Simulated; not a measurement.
System: C2Si in its linear C–C–Si form (the molecule's ground state is a T-shaped ring), net charge 0, singlet state. 
Structure (B3LYP-D3(BJ)/def2-TZVP minimum search):
```
C
C 1 1.2767
Si 1 1.6919 2 180.00
```

Parts of the frozen-core correlation energy in cc-pV(D+d)Z (hartree). Frozen orbitals: 7; correlated occupied orbitals by spin: 6 and 6; virtual: 38 and 38.

In this basis the restricted Hartree-Fock reference is not the lowest determinant (it is slightly unstable towards spin-symmetry breaking); all rows use the restricted reference. 

```tsv
term	value
reference (HF)	-364.50878
MP2 opposite-spin	-0.22727
MP2 same-spin	-0.07552
CCSD correlation	-0.32414
(T)	-0.02159
CCSDT minus CCSD(T)	-0.00092
T1 diagnostic	0.021
largest doubles amplitude	0.073
```
